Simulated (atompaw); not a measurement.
## Building the PAW (atompaw) potential for hafnium (Hf) (PBE, scalar-relativistic).

| Item | Value |
| --- | --- |
| Element | hafnium |
| Generator | atompaw 4.2.0.5 |
| Type | PAW |
| Functional | PBE |
| Relativity | scalar-relativistic |
| Frozen core | [Xe] 4f14 |
| Valence charge | 4 |
| Reference configuration | 5d2 6s2 6p0 |
| Partial waves | 6s (bound); 6s channel at 0.2 Ry; 6p (bound, empty); 6p channel at 0.45 Ry; 5d (bound); 5d channel at 0.2 Ry |
| Local potential | troulliermartins scheme with l = 3 at 0 Ry, radius 2.55 bohr |
| Core correction | smooth core density matched at 2.60 bohr |
| Augmentation charge | sinc compensation charge, radius 2.20 bohr; PAW radius 3.00 bohr; waves and projectors: bloechl |

All-electron outer shells of the reference configuration (PBE, scalar-relativistic, ld1.x):

| shell | level (eV) | outermost node (bohr) | outermost maximum (bohr) |
| --- | --- | --- | --- |
| 5p | -35.57 | 0.60 | 1.16 |
| 4f | -16.83 | – | 0.45 |
| 6s | -5.11 | 1.37 | 2.89 |
| 5d | -2.69 | 0.67 | 1.69 |
| 6p | -1.40 | 1.66 | 4.05 |

(1) Does this generation succeed?

Answers

(1) No. atompaw 4.2.0.5 stopped with "atompaw: The overlap operator has at least one negative eigenvalue!": the overlap operator built from these waves and projectors is not positive definite.

The atompaw run behind this lasted 30 s of wall time on one thread (processor not recorded).
